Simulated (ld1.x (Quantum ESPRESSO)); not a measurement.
## Pseudopotential generation for tantalum: ultrasoft, PBEsol, fully relativistic.

ld1.x (Quantum ESPRESSO) 7.5 was run on this input:

```
&input
   title='Ta', zed=73., rel=2, dft='PBESOL', iswitch=3,
   config='[Xe] 4f14 5d3 6s1.75 6p0.25', rel_dist='average',
   nld=5, rlderiv=4.20, eminld=-2.0, emaxld=5.0, deld=0.02
 /
 &inputp
   pseudotype=3, tm=.true., lloc=-1, rcloc=3.30,
   nlcc=.false.,
   which_augfun='PSQ', rmatch_augfun=1.50,
   file_pseudopw='Ta.UPF', file_wfcaegen='ae.wfc', file_wfcncgen='nc.wfc', file_beta='beta', file_chi='chi', file_wfcusgen='us.wfc'
 /
6
6S  1  0   1.75   0.00  2.35  2.65  0.0
6S  1  0   0.00  -0.10  2.35  2.65  0.0
6P  2  1   0.25   0.00  3.15  3.85  0.0
6P  2  1   0.00   2.10  3.15  3.85  0.0
5D  3  2   3.00   0.00  1.60  2.00  0.0
5D  3  2   0.00   1.05  1.60  2.00  0.0
 &test
   configts(1)='5d3 6s1.75 6p0.25'
 /
```

Command:

```bash
ld1.x < Ta.in > Ta.out
```

The program printed (shortened: banner, matrices, multipoles, cross overlaps and the repeated all-electron block are left out):

```
Program LD1 v.7.5
     --------------------------- All-electron run ----------------------------

     Ta
     dirac relativistic calculation

     atomic number is 73.00
     dft =PBESOL   lsd =0 sic =0 latt =0  beta=0.20 tr2=1.0E-14
     Exchange-correlation= PBESOL
                           (   1   4  10   8   0   0   0)
     mesh =1273 r(mesh) = 100.43799 a.u. xmin = -7.00 dx = 0.01250
     1 Ry =  13.60569312 eV, c = 137.03599908

     n l j   nl                  e(Ry)          e(Ha)          e(eV)
     Spin orbit split results
     1 0 0.5 1S 1( 2.00)     -4943.1342     -2471.5671    -67254.7673
     2 0 0.5 2S 1( 2.00)      -848.7564      -424.3782    -11547.9195
     2 1 0.5 2P 1( 2.00)      -811.1496      -405.5748    -11036.2526
     2 1 1.5 2P 1( 4.00)      -717.8369      -358.9184     -9766.6685
     3 0 0.5 3S 1( 2.00)      -194.4280       -97.2140     -2645.3280
     3 1 0.5 3P 1( 2.00)      -177.7235       -88.8618     -2418.0518
     3 1 1.5 3P 1( 4.00)      -157.6374       -78.8187     -2144.7662
     4 0 0.5 4S 1( 2.00)       -39.6381       -19.8191      -539.3043
     4 1 0.5 4P 1( 2.00)       -32.7564       -16.3782      -445.6740
     4 1 1.5 4P 1( 4.00)       -28.1250       -14.0625      -382.6607
     3 2 1.5 3D 1( 4.00)      -129.4400       -64.7200     -1761.1211
     3 2 2.5 3D 1( 6.00)      -125.0640       -62.5320     -1701.5830
     5 0 0.5 5S 1( 2.00)        -5.3842        -2.6921       -73.2557
     5 1 0.5 5P 1( 2.00)        -3.3900        -1.6950       -46.1234
     5 1 1.5 5P 1( 4.00)        -2.7444        -1.3722       -37.3399
     4 2 1.5 4D 1( 4.00)       -16.8211        -8.4106      -228.8628
     4 2 2.5 4D 1( 6.00)       -15.9704        -7.9852      -217.2882
     4 3 2.5 4F 1( 6.00)        -1.9225        -0.9612       -26.1567
     4 3 3.5 4F 1( 8.00)        -1.7767        -0.8884       -24.1739
     5 2 1.5 5D 1( 1.20)        -0.3179        -0.1589        -4.3250
     5 2 2.5 5D 1( 1.80)        -0.2742        -0.1371        -3.7309
     6 0 0.5 6S 1( 1.75)        -0.4212        -0.2106        -5.7307
     6 1 0.5 6P 1( 0.08)        -0.1403        -0.0702        -1.9093
     6 1 1.5 6P 1( 0.17)        -0.1062        -0.0531        -1.4443
     Averaged results
     1 0     1S 1( 2.00)     -4943.1342     -2471.5671    -67254.7673
     2 0     2S 1( 2.00)      -848.7564      -424.3782    -11547.9195
     2 1     2P 1( 6.00)      -748.9411      -374.4706    -10189.8632
     3 0     3S 1( 2.00)      -194.4280       -97.2140     -2645.3280
     3 1     3P 1( 6.00)      -164.3328       -82.1664     -2235.8614
     4 0     4S 1( 2.00)       -39.6381       -19.8191      -539.3043
     4 1     4P 1( 6.00)       -29.6688       -14.8344      -403.6651
     3 2     3D 1(10.00)      -126.8144       -63.4072     -1725.3982
     5 0     5S 1( 2.00)        -5.3842        -2.6921       -73.2557
     5 1     5P 1( 6.00)        -2.9596        -1.4798       -40.2677
     4 2     4D 1(10.00)       -16.3107        -8.1553      -221.9181
     4 3     4F 1(14.00)        -1.8392        -0.9196       -25.0237
     5 2     5D 1( 3.00)        -0.2917        -0.1458        -3.9685
     6 0     6S 1( 1.75)        -0.4212        -0.2106        -5.7307
     6 1     6P 1( 0.25)        -0.1175        -0.0588        -1.5993

     final scf error:  2.4E-15 reached in  26 iterations

     Etot =  -31242.389622 Ry,  -15621.194811 Ha, -425074.365631 eV

     Ekin =   35077.131135 Ry,   17538.565568 Ha,  477248.681861 eV
     Encl =  -77938.117373 Ry,  -38969.058687 Ha,-1060402.107565 eV
     Eh   =   12243.817087 Ry,    6121.908544 Ha,  166585.617944 eV
     Exc  =    -625.220472 Ry,    -312.610236 Ha,   -8506.557872 eV

     normalization and overlap integrals

     s(1S/1S) =  1.000000  <r> =   0.0187  <r2> =    0.0005  r(max) =   0.0116
     s(2S/2S) =  1.000000  <r> =   0.0783  <r2> =    0.0073  r(max) =   0.0670
     s(2P/2P) =  1.000000  <r> =   0.0649  <r2> =    0.0052  r(max) =   0.0503
     s(2P/2P) =  1.000000  <r> =   0.0727  <r2> =    0.0064  r(max) =   0.0570
     s(3S/3S) =  1.000000  <r> =   0.2044  <r2> =    0.0479  r(max) =   0.1891
     s(3P/3P) =  1.000000  <r> =   0.1943  <r2> =    0.0440  r(max) =   0.1776
     s(3P/3P) =  1.000000  <r> =   0.2089  <r2> =    0.0506  r(max) =   0.1915
     s(4S/4S) =  1.000000  <r> =   0.4587  <r2> =    0.2379  r(max) =   0.4315
     s(4P/4P) =  1.000000  <r> =   0.4645  <r2> =    0.2459  r(max) =   0.4315
     s(4P/4P) =  1.000000  <r> =   0.4977  <r2> =    0.2820  r(max) =   0.4593
     s(3D/3D) =  1.000000  <r> =   0.1830  <r2> =    0.0393  r(max) =   0.1491
     s(3D/3D) =  1.000000  <r> =   0.1875  <r2> =    0.0412  r(max) =   0.1529
     s(5S/5S) =  1.000000  <r> =   1.1008  <r2> =    1.3634  r(max) =   0.9847
     s(5P/5P) =  1.000000  <r> =   1.2201  <r2> =    1.6903  r(max) =   1.0613
     s(5P/5P) =  1.000000  <r> =   1.3276  <r2> =    2.0043  r(max) =   1.1440
     s(4D/4D) =  1.000000  <r> =   0.5166  <r2> =    0.3097  r(max) =   0.4536
     s(4D/4D) =  1.000000  <r> =   0.5281  <r2> =    0.3235  r(max) =   0.4651
     s(4F/4F) =  1.000000  <r> =   0.6340  <r2> =    0.5116  r(max) =   0.4369
     s(4F/4F) =  1.000000  <r> =   0.6450  <r2> =    0.5308  r(max) =   0.4424
     s(5D/5D) =  1.000000  <r> =   2.1731  <r2> =    5.8073  r(max) =   1.5443
     s(5D/5D) =  1.000000  <r> =   2.2803  <r2> =    6.4275  r(max) =   1.6033
     s(6S/6S) =  1.000000  <r> =   3.2703  <r2> =   12.1956  r(max) =   2.7443
     s(6P/6P) =  1.000000  <r> =   4.4925  <r2> =   23.6181  r(max) =   3.5681
     s(6P/6P) =  1.000000  <r> =   5.0163  <r2> =   29.5606  r(max) =   3.9434

     ------------------------ End of All-electron run ------------------------

     --------------------- Generating US pseudopotential ---------------------

      Generating local potential from pseudized AE potential:
      Matching radius rcloc =   3.3000

      Local pseudo, rcloc= 3.269 Estimated cut-off energy=     2.29 Ry

     Fully relativistic calculation: |psi|^2

     Wfc 6S LC norm =  0.99995520 SC norm =  0.00004416 missing  0.00000065

     Wfc 6P LC norm =  0.99997732 SC norm =  0.00002260 missing  0.00000008

     Wfc 6P LC norm =  0.99998176 SC norm =  0.00001650 missing  0.00000174

     Wfc 5D LC norm =  0.99989117 SC norm =  0.00010882 missing  0.00000001

     Wfc 5D LC norm =  0.99990051 SC norm =  0.00009904 missing  0.00000045
      Wfc-us  6S rcutus= 2.677  Estimated cut-off energy=     6.13 Ry
      Wfc-us  6S rcutus= 2.677  Estimated cut-off energy=     6.57 Ry
      Wfc-us  6P rcutus= 3.894  Estimated cut-off energy=     5.01 Ry
      Wfc-us  6P rcutus= 3.894  Estimated cut-off energy=     4.92 Ry
      Wfc-us  6P rcutus= 3.894  Estimated cut-off energy=    11.11 Ry
      Wfc-us  6P rcutus= 3.894  Estimated cut-off energy=    10.69 Ry
      Wfc-us  5D rcutus= 1.983  Estimated cut-off energy=    28.87 Ry
      Wfc-us  5D rcutus= 1.983  Estimated cut-off energy=    28.76 Ry
      Wfc-us  5D rcutus= 1.983  Estimated cut-off energy=    34.84 Ry
      Wfc-us  5D rcutus= 1.983  Estimated cut-off energy=    33.91 Ry

     Q pseudized with Bessel functions
     Expected ecutrho=     232.6103 due to l1=  2   l2=  2

     ------------------- End of pseudopotential generation -------------------

     Computing logarithmic derivative in   4.22412
     Computing logarithmic derivative in   4.22412
     Computing the partial wave expansion
     R is outside the sphere for l=    0 j= 0.50
     R is outside the sphere for l=    0 j= 0.50
     R is outside the sphere for l=    1 j= 0.50
     R is outside the sphere for l=    1 j= 0.50
     R is outside the sphere for l=    1 j= 1.50
     R is outside the sphere for l=    1 j= 1.50
     R is outside the sphere for l=    2 j= 1.50
     R is outside the sphere for l=    2 j= 1.50
     R is outside the sphere for l=    2 j= 2.50
     R is outside the sphere for l=    2 j= 2.50

     ---------------------- Testing the pseudopotential ----------------------

     Ta
     dirac relativistic calculation

     atomic number is 73.00   valence charge is  5.00
     dft =PBESOL   lsd =0 sic =0 latt =0  beta=0.20 tr2=1.0E-14
     mesh =1273 r(mesh) = 100.43799 xmin = -7.00 dx = 0.01250

     n l  j  nl             e AE (Ry)       e PS (Ry)    De AE-PS (Ry)
     3 2 1.5 5D   1( 1.20)       -0.31788       -0.31788       -0.00000
     3 2 2.5 5D   1( 1.80)       -0.27422       -0.27422        0.00000
     1 0 0.5 6S   1( 1.75)       -0.42120       -0.42120        0.00000
     2 1 0.5 6P   1( 0.08)       -0.14033       -0.14033       -0.00000
     2 1 1.5 6P   1( 0.17)       -0.10615       -0.10616        0.00000

     eps = 3.3E-15  iter =  5

     Etot =  -31242.389622 Ry,  -15621.194811 Ha, -425074.365631 eV
     Etotps =    -9.344699 Ry,      -4.672349 Ha,    -127.141104 eV

     Ekin =       8.460773 Ry,       4.230387 Ha,     115.114686 eV
     Encl =     -20.406821 Ry,     -10.203410 Ha,    -277.648943 eV
     Ehrt =       8.412671 Ry,       4.206335 Ha,     114.460214 eV
     Ecxc =      -2.355562 Ry,      -1.177781 Ha,     -32.049053 eV
     Epseu=      -3.455760 Ry,      -1.727880 Ha,     -47.018008 eV

     ---------------------- End of pseudopotential test ----------------------
```

Generation and configuration tests took about 1.5 s on one core of a shared server CPU.

Transferability test of the new file with ld1.x, input:

```
&input
   title='Ta', zed=73., rel=2, dft='PBESOL', iswitch=2,
   config='[Xe] 4f14 5d3 6s1.75 6p0.25', rel_dist='average'
 /
 &test
   file_pseudo='Ta.UPF', nconf=8,
   configts(1)='5d3 6s1.75 6p0.25',
   configts(2)='5d3 6s2 6p0',
   configts(3)='5d3 6s1 6p0',
   configts(4)='5d3 6s0 6p0',
   configts(5)='5d1 6s0 6p0',
   configts(6)='5d3 6s0 6p2',
   configts(7)='5d3 6s1 6p1',
   configts(8)='5d3.5 6s1.5 6p0'
 /
```

```bash
ld1.x < Ta.test.in > Ta.test.out
```

Pseudopotential blocks of its output, shortened (energy terms left out):

```
     ---------------------- Testing the pseudopotential ----------------------

     n l  j  nl             e AE (Ry)       e PS (Ry)    De AE-PS (Ry)
     3 2 1.5 5D   1( 1.20)       -0.31788       -0.31788       -0.00000
     3 2 2.5 5D   1( 1.80)       -0.27422       -0.27422        0.00000
     1 0 0.5 6S   1( 1.75)       -0.42120       -0.42120        0.00000
     2 1 0.5 6P   1( 0.08)       -0.14033       -0.14033       -0.00000
     2 1 1.5 6P   1( 0.17)       -0.10615       -0.10616        0.00000

     eps = 6.6E-15  iter =  6

     Etot =  -31242.389622 Ry,  -15621.194811 Ha, -425074.365632 eV
     Etotps =    -9.344699 Ry,      -4.672349 Ha,    -127.141103 eV

     ---------------------- End of pseudopotential test ----------------------
```

The test run then stopped with an error in chargeps: “negative rho”.
